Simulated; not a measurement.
Two isomers of C2H4BBr: A = `BC(=C)Br`, B = `BrC1BC1`.

Program: an electronic-structure code. Geometries: PBE0-D4/def2-TZVP. ΔE: electronic, gas phase. CCSD(T)/CBS adds triple-zeta CCSD(T) − MP2 to the extrapolated MP2 energy (def2 sets, frozen cores). DFT in def2-TZVPP. B3LYP here is the variant with VWN-RPA as its local correlation; programs differ in this. For Br outer-core shells are correlated without core-valence functions, which leaves a few kJ/mol of doubt a bond. Scalar relativity is left out up to krypton.

Q: Which isomer does CCSD(T)/CBS put lower? Give the gap. (Estimate.)

A: The calculation gave: A, by 14.4 kcal/mol.

Q: Give E(B) − E(A) in kcal/mol with B3LYP, B3LYP-D4, BLYP-D4, PBE0-D4, CCSD(T)/def2-TZVPP, CCSD(T)/def2-SVP, LDA (SPW92). (Best estimate.)

A: The calculation gave: B3LYP 15.1, B3LYP-D4 15.4, BLYP-D4 17.0, PBE0-D4 9.7, CCSD(T)/def2-TZVPP 15.1, CCSD(T)/def2-SVP 15.3, LDA (SPW92) 6.1. None reverses the order clearly.

Q: Does the order hold for the free energy at 298.15 K (harmonic terms from PBE0-D4)? (An estimate is asked.)

A: the program gave: Yes: G(B) − G(A) = +15.0 kcal/mol.

Largest T1 diagnostic: 0.010.

From BLYP to BHLYP (50 % exact exchange), in def2-TZVPP and without D4, E(B) − E(A) moves by −2.0 kcal/mol. In def2-TZVPP, CCSD(T) changes the Hartree–Fock value by −3.0 kcal/mol (the triples alone add +0.5 kcal/mol) and MP2 changes it by −4.8 kcal/mol.

Wall times of runs on species here (8 atoms): BLYP-D4/def2-TZVPP single point (2 runs), 2.6 to 3.2 s each; B3LYP-D4/def2-TZVPP single point (2 runs), 5.5 to 6.5 s each; PBE0-D4/def2-TZVP relaxation (2 runs), 33 to 47 s each; PBE0-D4/def2-TZVP vibrational analysis (2 runs), 2.2 to 2.5 min each. They ran on 2 threads of Arm Neoverse V1 or Arm Neoverse V2. The hosts were shared, so the times are rough. The program was a development build.
